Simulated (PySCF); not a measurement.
Geometry:
| atom | x (Å) | y (Å) | z (Å) |
| --- | --- | --- | --- |
| C1 | -2.874 | 0.509 | 0.367 |
| N2 | -1.596 | 0.207 | -0.233 |
| Si3 | -0.140 | -0.092 | 0.658 |
| Si4 | 1.666 | 0.057 | -0.830 |
| P5 | 3.569 | -0.471 | 0.293 |
| H6 | -3.488 | 1.137 | -0.301 |
| H7 | -3.473 | -0.384 | 0.632 |
| H8 | -2.724 | 1.085 | 1.293 |
| H9 | -1.662 | -0.182 | -1.167 |
| H10 | -0.029 | 0.948 | 1.728 |
| H11 | -0.054 | -1.425 | 1.358 |
| H12 | 1.817 | 1.460 | -1.327 |
| H13 | 1.429 | -0.824 | -2.020 |
| H14 | 3.220 | -1.851 | 0.417 |
| H15 | 4.343 | -0.678 | -0.889 |

Geometry: PBE0-D3(BJ)/def2-SVP; GIAO shifts from PySCF 2.14, gas phase, non-relativistic, averaged over equivalent atoms.

At PBE0/def2-SVP (132 basis functions, 14 s wall time on 1 thread of an Arm Neoverse V1, shared host):
```
   atoms  δ (ppm)
      C1     32.3
      N2      5.4
     Si3    -46.7
     Si4    -79.4
      P5   -269.8
 H10/H11     4.87
 H12/H13     4.02
H6/H7/H8     2.43
 H14/H15     1.49
      H9    -0.96
```

Scale: TMS for 13C (σref 193.72), 29Si (σref 407.17), 1H (σref 31.34); 15N (σref 269.84) vs NH3; 31P (σref 385.86) against H3PO4 (reference shieldings calculated alike).

Q: Estimate the result of repeating the calculation with PBE0/pcSseg-1.

A: 
```json
{"atoms": "C1", "δ at PBE0/pcSseg-1": "34.8", "change": "+2.5"}
{"atoms": "N2", "δ at PBE0/pcSseg-1": "7.6", "change": "+2.2"}
{"atoms": "Si3", "δ at PBE0/pcSseg-1": "-42.5", "change": "+4.2"}
{"atoms": "Si4", "δ at PBE0/pcSseg-1": "-83.0", "change": "-3.6"}
{"atoms": "P5", "δ at PBE0/pcSseg-1": "-301.8", "change": "-32.0"}
{"atoms": "H10/H11", "δ at PBE0/pcSseg-1": "4.81", "change": "-0.06"}
{"atoms": "H12/H13", "δ at PBE0/pcSseg-1": "3.99", "change": "-0.03"}
{"atoms": "H6/H7/H8", "δ at PBE0/pcSseg-1": "2.70", "change": "+0.27"}
{"atoms": "H14/H15", "δ at PBE0/pcSseg-1": "1.67", "change": "+0.18"}
{"atoms": "H9", "δ at PBE0/pcSseg-1": "-0.75", "change": "+0.21"}
```

Shifts are taken against calculated references (same method and geometry level): TMS for 13C (σref 184.41) and 29Si (σref 351.99) and 1H (σref 31.27); NH3 for 15N (σref 265.67); 31P (σref 310.13) against H3PO4.

The largest change is at P5 (phosphorus bonded to Si, 2 H). Cost: 156 basis functions, 17 s wall time on 1 thread of an x86-64 server CPU, shared host.

Experimental scales use liquid or dissolved standards, which lie at an offset from isolated NH3 (liquid NH3: subtract about 20 ppm) and H3PO4.
